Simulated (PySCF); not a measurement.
The aim was a calculation of FOS, doublet, at a GFN2-xTB geometry with PySCF with SVWN5/6-31G**.

Input for PySCF:
```python
from pyscf import gto, scf, dft

mol = gto.M(
    atom='''
O 
S  1 1.437708
F  2 1.675725 1 107.278615
''',
    basis='6-3g1**',
    spin=1,
    verbose=4,
)

mf = dft.UKS(mol)
mf.xc = 'lda,vwn'
mf.kernel()
```

Output, abridged:

```
Traceback (most recent call last):
  File "site-packages/pyscf/gto/basis/__init__.py", line 695, in load
  File "site-packages/basis_set_exchange/api.py", line 213, in get_basis
  File "site-packages/basis_set_exchange/api.py", line 84, in _get_basis_metadata
KeyError: 'Basis set 6-3g1** does not exist'

During handling of the above exception, another exception occurred:

Traceback (most recent call last):
  File "input.py", line 3, in <module>
  File "site-packages/pyscf/gto/mole.py", line 119, in M
  File "site-packages/pyscf/gto/mole.py", line 2563, in build
  File "site-packages/pyscf/gto/mole.py", line 458, in format_basis
  File "site-packages/pyscf/gto/mole.py", line 493, in converter
  File "site-packages/pyscf/gto/mole.py", line 486, in load
  File "site-packages/pyscf/gto/basis/__init__.py", line 698, in load
pyscf.lib.exceptions.BasisNotFoundError: 6-3g1**
```

Why isn't this the intended calculation, and what should change?

The basis name is misspelt as 6-3g1**. The program stops before any SCF cycle: `pyscf.lib.exceptions.BasisNotFoundError: 6-3g1**`. Mend: type 6-31G**.
```diff
 ''',
-    basis='6-3g1**',
+    basis='6-31g**',
     spin=1,
```
The mended run converges to -570.65098 Eh.
